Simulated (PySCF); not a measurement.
Isomers of C7H3N3Se. Level of theory: PBE0-D3(BJ)/def2-SVP geometry optimisation, gas phase (PySCF 2.14.0). One conformer each; no zero-point energy, no entropy. No frequencies were run at this level. Point groups hold within 0.08 Å.

Task: Rank from lowest to highest electronic energy at this level (kcal/mol).
A. `N#CC1=C2[Se]N=NC2=CC=C1`
B. `N#CC1=C2N=N[Se]C2=CC=C1`
C. `N#CC1=CC2=N[Se]N=C2C=C1`

Result: C (0.0), A (2.2), B (3.8).

As drawn, the highest has an N–N linkage, which the lowest lacks. Neighbours under 2.5 kcal/mol apart (N#Cc1ccc2n[se]nc2c1 and N#Cc1cccc2nn[se]c12; N#Cc1cccc2nn[se]c12 and N#Cc1cccc2[se]nnc12) can change places with a better method, another conformer or zero-point energy.

```csv
SMILES,E (Eh),E rel (kcal/mol),dipole (D),point group,"A, B, C (MHz)"
N#Cc1ccc2n[se]nc2c1,-2832.93817,0.0,3.81,Cs,"2997, 424.7, 372.0"
N#Cc1cccc2nn[se]c12,-2832.93469,2.2,3.63,Cs,"1163, 905.1, 509.0"
N#Cc1cccc2[se]nnc12,-2832.93207,3.8,6.36,Cs,"1644, 617.9, 449.2"
```

Task: As an exercise, what shares would exp(−E/RT) give at 2000 K from these electronic energies alone (no entropy, no degeneracies)?

Result: RT = 3.974 kcal/mol: N#Cc1ccc2n[se]nc2c1 51.0 %, N#Cc1cccc2nn[se]c12 29.5 %, N#Cc1cccc2[se]nnc12 19.5 %.

Cost: 3 timed runs behind this (PBE0-D3(BJ)/def2-SVP geometry optimisation; inputs of 14 atoms) needed 1.7 to 1.8 min of wall time each, on one thread of Arm Neoverse V2 or Intel Xeon Platinum 8488C. The hosts were shared with other jobs.
